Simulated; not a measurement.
Reactions of C₈H₁₇N, SMILES `C=CN(CC)C(C)(C)C`.

Gas-phase electronic energies from the program, PBE0-D4/def2-TZVP geometries. CCSD(T)/CBS adds triple-zeta CCSD(T) − MP2 to the extrapolated MP2 energy (def2 sets, frozen cores). This one scheme is used for every species. DFT in def2-TZVPP. Each species was taken in one conformer, which may not be the lowest.

| reaction | CCSD/CBS(def2) (eV) | r2SCAN-D4 (eV) | HF/CBS(def2) (eV) | CCSD(T)/CBS(def2) (eV) |
| --- | --- | --- | --- | --- |
| `C=CN(CC)C(C)(C)C` + `[SiH3]N[SiH3]` → `CC(C)(C)N([SiH3])[SiH3]` + `C=CNCC` | 0.11 | 0.09 | 0.08 | 0.13 |
| `C=CN(CC)C(C)(C)C` + `OCc1ccccc1` → `C=COCc1ccccc1` + `CCNC(C)(C)C` | 0.24 | 0.28 | -0.01 | 0.28 |
| `C=CN(CC)C(C)(C)C` + `CC(C)CO` → `CC(C)COC(C)(C)C` + `C=CNCC` | -0.08 | -0.12 | -0.39 | -0.03 |
| `C=CN(CC)C(C)(C)C` + `S[Si](Cl)(Cl)Cl` → `C=CS[Si](Cl)(Cl)Cl` + `CCNC(C)(C)C` | 0.13 | 0.19 | 0.09 | 0.14 |

Largest T1 diagnostic: 0.011, for `C=COCc1ccccc1`.

Wall-clock times of runs on species here: PBE0-D4/def2-TZVP vibrational analysis (3 runs), 98 s to 9 min each. They ran on 2 to 4 threads of AMD EPYC 7R13 or Arm Neoverse V1 (where recorded), plus one NVIDIA H100 GPU for one of the runs. Some shared hosts and GPUs; development build.
